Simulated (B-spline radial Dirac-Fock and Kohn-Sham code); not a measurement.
## Magnetic form factor of the 4d shell of Bh⁶⁸⁺

System: bohrium as Bh⁶⁸⁺ in the configuration 1s2 2s2 2p6 3s2 3p6 3d10 4s2 4p6 4d3 (predicted ground configuration).

Method: relativistic Hartree-Fock (Dirac-Fock) wave functions, averaged over the configuration. Computed with a B-spline atomic structure program. ⟨j_K⟩ is the integral of the 4d radial density with the spherical Bessel function j_K(4πsr), s = sin θ/λ.

| s (Å⁻¹) | ⟨j0⟩ | ⟨j2⟩ | ⟨j4⟩ |
| --- | --- | --- | --- |
| 0 | 1.0000 | 0.0000 | 0.0000 |
| 0.05 | 0.9987 | 0.0005 | 0.0000 |
| 0.1 | 0.9948 | 0.0021 | 0.0000 |
| 0.15 | 0.9884 | 0.0046 | 0.0000 |
| 0.2 | 0.9794 | 0.0082 | 0.0000 |
| 0.25 | 0.9680 | 0.0127 | 0.0001 |
| 0.3 | 0.9542 | 0.0182 | 0.0001 |
| 0.35 | 0.9381 | 0.0245 | 0.0002 |
| 0.4 | 0.9198 | 0.0316 | 0.0004 |
| 0.45 | 0.8995 | 0.0394 | 0.0006 |
| 0.5 | 0.8772 | 0.0479 | 0.0009 |
| 0.6 | 0.8274 | 0.0666 | 0.0018 |
| 0.7 | 0.7718 | 0.0869 | 0.0032 |
| 0.8 | 0.7116 | 0.1081 | 0.0052 |
| 0.9 | 0.6483 | 0.1295 | 0.0079 |
| 1 | 0.5833 | 0.1503 | 0.0115 |
| 1.1 | 0.5179 | 0.1700 | 0.0159 |
| 1.2 | 0.4534 | 0.1877 | 0.0212 |
| 1.4 | 0.3317 | 0.2159 | 0.0344 |
| 1.6 | 0.2255 | 0.2320 | 0.0503 |

Radial moments of the shell: ⟨r²⟩ = 0.07052, ⟨r⁴⟩ = 0.007245, ⟨r⁶⟩ = 0.0009668 in powers of bohr.
